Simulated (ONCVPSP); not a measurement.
# Plane-wave convergence, ONCV potential for einsteinium (Es)

* Element: Es (Z = 99)
* Generator: ONCVPSP 4.0.1
* Type: optimised norm-conserving Vanderbilt (ONCV)
* Functional: PBE
* Relativity: fully relativistic
* Frozen core: [Xe] 4f14 5d10
* Valence charge: 21
* Reference configuration: 5f11 6s2 6p6 6d0.5 7s1.5
* Partial waves: 6s+7s: rc 2.05 bohr, ncon 4, nbas 7, qcut 4.6 1/bohr, 2 projectors; 6p: rc 1.60 bohr, ncon 4, nbas 9, qcut 4.4 1/bohr, 2 projectors, debl 1.4 Ha; 6d: rc 3.95 bohr, ncon 4, nbas 9, qcut 3.3 1/bohr, 2 projectors, debl 3 Ha; 5f: rc 1.30 bohr, ncon 4, nbas 8, qcut 12 1/bohr, 2 projectors, debl 4 Ha
* Local potential: polynomial inside 1.20 bohr (lpopt 5, dvloc0 0 Ha)
* Core correction: Teter function, fcfact 2.5, rcfact 1.75

Open shells are filled in proportion to 2j + 1.

For each optimised wave give the share of its norm inside rc, the residual kinetic energy above qcut (Ha) and the cutoffs (Ha) for errors of 10, 1, 0.1 and 0.01 mHa per electron.

```json
{"wave": "6s", "norm inside rc": "0.954", "residual KE": "5.8e-04", "10 mHa": "6.5", "1 mHa": "9.8", "0.1 mHa": "26.3", "0.01 mHa": "34.4"}
{"wave": "7s", "norm inside rc": "0.055", "residual KE": "4.0e-04", "10 mHa": "3.0", "1 mHa": "9.2", "0.1 mHa": "18.3", "0.01 mHa": "36.3"}
{"wave": "6p j=3/2", "norm inside rc": "0.465", "residual KE": "1.2e-02", "10 mHa": "10.2", "1 mHa": "70.1", "0.1 mHa": "105.5", "0.01 mHa": "134.3"}
{"wave": "p projector 2 j=3/2", "norm inside rc": "0.123", "residual KE": "7.3e-03", "10 mHa": "8.7", "1 mHa": "25.6", "0.1 mHa": "121.7", "0.01 mHa": "142.4"}
{"wave": "6p j=1/2", "norm inside rc": "0.682", "residual KE": "8.9e-03", "10 mHa": "7.8", "1 mHa": "87.2", "0.1 mHa": "108.1", "0.01 mHa": "141.5"}
{"wave": "p projector 2 j=1/2", "norm inside rc": "0.108", "residual KE": "4.5e-03", "10 mHa": "5.9", "1 mHa": "21.4", "0.1 mHa": "65.0", "0.01 mHa": "130.8"}
{"wave": "6d j=5/2", "norm inside rc": "0.511", "residual KE": "8.1e-06", "10 mHa": "2.7", "1 mHa": "3.8", "0.1 mHa": "4.7", "0.01 mHa": "5.8"}
{"wave": "d projector 2 j=5/2", "norm inside rc": "0.189", "residual KE": "3.5e-03", "10 mHa": "5.3", "1 mHa": "8.9", "0.1 mHa": "23.7", "0.01 mHa": "28.3"}
{"wave": "6d j=3/2", "norm inside rc": "0.629", "residual KE": "1.5e-05", "10 mHa": "3.1", "1 mHa": "4.0", "0.1 mHa": "5.0", "0.01 mHa": "6.4"}
{"wave": "d projector 2 j=3/2", "norm inside rc": "0.194", "residual KE": "5.9e-03", "10 mHa": "5.4", "1 mHa": "12.2", "0.1 mHa": "24.8", "0.01 mHa": "30.3"}
{"wave": "5f j=7/2", "norm inside rc": "0.675", "residual KE": "3.1e-05", "10 mHa": "52.3", "1 mHa": "61.2", "0.1 mHa": "68.1", "0.01 mHa": "118.8"}
{"wave": "f projector 2 j=7/2", "norm inside rc": "0.075", "residual KE": "7.3e-05", "10 mHa": "52.0", "1 mHa": "62.5", "0.1 mHa": "70.7", "0.01 mHa": "128.1"}
{"wave": "5f j=5/2", "norm inside rc": "0.706", "residual KE": "3.6e-05", "10 mHa": "53.0", "1 mHa": "61.7", "0.1 mHa": "68.6", "0.01 mHa": "127.1"}
{"wave": "f projector 2 j=5/2", "norm inside rc": "0.076", "residual KE": "8.6e-05", "10 mHa": "52.6", "1 mHa": "63.0", "0.1 mHa": "71.3", "0.01 mHa": "133.5"}
```

The occupied waves need 87 Ha and 108 Ha for 1 and 0.1 mHa. Note: ghosts flagged at negative energy: s at -87.2 eV; GHOST(+) flagged for d5/2 at 40.1 eV, d3/2 at 58.0 eV, p3/2 at 59.9 eV, p1/2 at 126.3 eV. A true bound ghost makes a file unfit for plane-wave use. 3 of 4 tests not solved or not reliable.

Time and hardware: the ONCVPSP run behind this took 12 s of wall time on one thread (processor not recorded).
